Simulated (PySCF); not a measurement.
Here is a job for PySCF.
```python
from pyscf import gto, scf, mcscf
import numpy

mol = gto.Mole()
mol.atom = '''
    C    -1.932392   -1.471122    0.256960
    C    -1.325536   -0.461714   -0.719366
    N    -0.068383    0.093257   -0.287132
    Si   -0.046284    1.474586    0.751116
    C     1.044349   -0.822343   -0.372745
    C     2.388326   -0.116286   -0.298939
    H    -2.068235   -1.005307    1.230547
    H    -1.283252   -2.335799    0.372053
    H    -2.897655   -1.810764   -0.110363
    H    -2.028913    0.361736   -0.861339
    H    -1.178087   -0.946376   -1.693732
    H    -1.419466    1.933398    0.932142
    H     0.822146    2.502210    0.180500
    H     0.997663   -1.580431    0.425277
    H     0.971863   -1.354223   -1.331125
    H     3.189804   -0.836278   -0.448741
    H     2.454539    0.647922   -1.068719
    H     2.517757    0.355698    0.672341
'''
mol.basis = 'sto-3g'
mol.charge = 0
mol.spin = 1
mol.verbose = 4
mol.build()

mf = scf.ROHF(mol)
mf.kernel()
mc = mcscf.CASSCF(mf, 5, 3)
mc.kernel()
occ = numpy.linalg.eigvalsh(mc.fcisolver.make_rdm1(mc.ci, mc.ncas, mc.nelecas))[::-1]
ss = mc.fcisolver.spin_square(mc.ci, mc.ncas, mc.nelecas)[0]
print('natural occupations', occ.round(4), ' <S^2>', round(ss, 4))
```

Problem. What is the computed nuclear repulsion energy (CASSCF(3,5)/STO-3G in PySCF)?

Solution. 314.1524 Eh

Problem. What number of basis functions does CASSCF(3,5)/STO-3G give?

Solution. 46

Problem. Estimate the natural occupations of the active orbitals that CASSCF(3,5)/STO-3G returns for this input.

Solution. 1.98, 1.00, 0.01, 0.00, 0.00

Problem. Predict the total energy from CASSCF(3,5)/STO-3G.

Solution. -495.9367 Eh

Problem. Give the SCF-reference Mulliken (on the basis functions themselves) charges in atom order at the level CASSCF(3,5)/STO-3G.

Solution. C1 -0.19, C2 0.00, N3 -0.48, Si4 0.67, C5 0.00, C6 -0.18, H7 0.05, H8 0.06, H9 0.06, H10 0.05, H11 0.05, H12 -0.17, H13 -0.17, H14 0.03, H15 0.05, H16 0.06, H17 0.07, H18 0.05

These values belong to the state on which the SCF converged, which isn't shown to be the lowest.
